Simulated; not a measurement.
Values are calculated unless marked as measured or tabulated.
Gd4+, 60 electrons, occupied as [Xe] 4f6. Level of theory: scalar-relativistic Kohn-Sham, r2SCAN, spin-polarised, spherical densities, finite nucleus; open shells are filled with parallel spins first (spin-orbit coupling, left out, can overturn this in heavy ions); meta-GGA in the generalised Kohn-Sham scheme; Fermi nuclear charge, rms radius 5.1569 fm (a radial shooting solver on a logarithmic mesh with Libxc functionals).

Local quantities along the radius. ELF = 1/(1 + alpha^2) is the electron localisation function; alpha = (tau - tau_W)/tau_unif compares the Pauli kinetic energy density with that of the uniform gas (summed over spins); -r V(r) is the screened charge that the Kohn-Sham potential of spin up presents (atomic units); r v_xc is r times the local exchange-correlation potential of spin up (hartree bohr, multiplicative part alone). tau is taken from the large components.

| r (bohr) | ELF | alpha | -r V(r) | r v_xc |
|---|---|---|---|---|
| 0.000784 | 0.999 | 0.02378 | 63.77 | -0.1102 |
| 0.001037 | 0.999 | 0.02399 | 63.68 | -0.1248 |
| 0.001362 | 0.999 | 0.02475 | 63.56 | -0.1442 |
| 0.001802 | 0.999 | 0.02630 | 63.40 | -0.1706 |
| 0.002365 | 0.999 | 0.02886 | 63.20 | -0.2032 |
| 0.003129 | 0.999 | 0.03316 | 62.92 | -0.2450 |
| 0.004107 | 0.998 | 0.03995 | 62.57 | -0.2939 |
| 0.005434 | 0.997 | 0.05172 | 62.10 | -0.3529 |
| 0.007132 | 0.995 | 0.07201 | 61.51 | -0.4180 |
| 0.009437 | 0.988 | 0.1121 | 60.73 | -0.4917 |
| 0.01239 | 0.964 | 0.1937 | 59.78 | -0.5696 |
| 0.01639 | 0.872 | 0.3835 | 58.55 | -0.6462 |
| 0.02151 | 0.620 | 0.7822 | 56.98 | -0.6173 |
| 0.02846 | 0.357 | 1.341 | 55.00 | -0.5961 |
| 0.03766 | 0.370 | 1.304 | 52.72 | -0.7020 |
| 0.04943 | 0.603 | 0.8115 | 50.16 | -0.9252 |
| 0.06541 | 0.744 | 0.5860 | 46.97 | -1.061 |
| 0.08585 | 0.629 | 0.7678 | 43.35 | -1.083 |
| 0.1136 | 0.354 | 1.351 | 39.13 | -1.018 |
| 0.1491 | 0.464 | 1.075 | 34.90 | -1.225 |
| 0.1973 | 0.730 | 0.6088 | 30.35 | -1.492 |
| 0.259 | 0.629 | 0.7674 | 25.73 | -1.382 |
| 0.3426 | 0.223 | 1.867 | 21.01 | -1.135 |
| 0.4497 | 0.551 | 0.9030 | 17.06 | -1.545 |
| 0.595 | 0.728 | 0.6107 | 13.17 | -1.707 |
| 0.781 | 0.483 | 1.034 | 9.993 | -1.470 |
| 1.033 | 0.335 | 1.410 | 7.726 | -1.323 |
| 1.367 | 0.636 | 0.7572 | 6.301 | -1.325 |
| 1.795 | 0.692 | 0.6679 | 5.375 | -1.111 |
| 2.375 | 0.364 | 1.323 | 4.595 | -0.5585 |
| 3.117 | 0.035 | 5.231 | 4.247 | -0.2441 |
| 4.124 | 0.000 | 47.29 | 4.089 | -0.08871 |

On this mesh the ELF has minima near r = 0.033, 0.13, 0.34, 1.0 bohr, which separate the shells, and maxima near 0.065 (0.74), 0.23 (0.74), 0.60 (0.73), 1.6 (0.71).

Self-consistent cycle (total energy in hartree, residual of the potential): 1: -11252.92659, 1e+01; 2: -11264.88102, 7e+00; 3: -11268.60125, 9e-01; 4: -11268.70659, 8e-01; 5: -11268.80732, 6e-02; 6: -11268.81416, 8e-03; 7: -11268.81434, 6e-04; 8: -11268.81433, 6e-05; 9: -11268.81433, 1e-05; 10: -11268.81433, 8e-06; 11: -11268.81433, 2e-06.

Cost: the run behind this took 0.21 s of wall time on one thread of Arm Neoverse V2. The host was shared with other jobs.
